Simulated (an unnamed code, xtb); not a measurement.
# Isomers of C4H5BClN in order of energy

8 gas-phase structures of C4H5BClN, from a drawn sample of its isomers (lower ones may exist). Each was relaxed with GFN2-xTB:

A. `Bc1ccc(Cl)[nH]1`, a singlet
B. `Bn1ccc(Cl)c1`, a singlet
C. `Bc1c[nH]c(Cl)c1`, a singlet
D. `Bc1cc[nH]c1Cl`, a singlet
E. `Bn1cccc1Cl`, a singlet
F. `Bc1c[nH]cc1Cl`, a singlet
G. `Bc1[nH]ccc1Cl`, a singlet
H. `Bc1cc(Cl)c[nH]1`, a singlet

Which do you expect lowest at r2SCAN-D4/def2-SVP, and how would the others follow?

Calculated order at r2SCAN-D4/def2-SVP: B (0.0), E (0.9), G (9.7), A (9.8), H (10.9), D (14.4), F (14.6), C (15.2) kcal/mol. Less than 1 kcal/mol parts B and E; G and A; D and F; F and C, so the order within those pairs means little.

Energies above the lowest of each column, in kcal/mol; the last columns are at B3LYP-D3(BJ)/def2-SVP geometries and were run for some of them only (a dash: not run or not comparable):

| structure | GFN2-xTB | HF/STO-3G | r2SCAN-D4/def2-SVP | B3LYP-D3(BJ)/def2-SVP | CCSD(T)/def2-SVP + ΔMP2/def2-TZVPP |
| --- | --- | --- | --- | --- | --- |
| B | 0.0 | 0.0 | 0.0 | 0.0 | 0.0 |
| E | 1.2 | 1.8 | 0.9 | 0.9 | 1.4 |
| G | 18.3 | 22.5 | 9.7 | 11.4 | 14.0 |
| A | 18.4 | 23.6 | 9.8 | 11.6 | 14.1 |
| H | 19.1 | 22.6 | 10.9 | 12.6 | 14.7 |
| D | 22.1 | 26.6 | 14.4 | 15.8 | 17.6 |
| F | 22.8 | 25.2 | 14.6 | – | – |
| C | 22.8 | 26.0 | 15.2 | – | – |

Every level run on B puts it lowest or level with the lowest. Flexible structures stand in one conformer each, not always the lowest. Frequencies (GFN2-xTB) were run for A, B, D, E, G, H alone. ΔMP2 is the change of the MP2 energy from the smaller to the larger basis.

Over these structures GFN2-xTB departs from r2SCAN-D4/def2-SVP by 3.0 kcal/mol on average once a common shift is removed. The r2SCAN-D4/def2-SVP energy: about 4.2 s on a shared host (unnamed code).

Hardware for the timed runs behind this: 2 threads of AMD EPYC 7R43 (Zen 3). The machines were shared with other jobs.
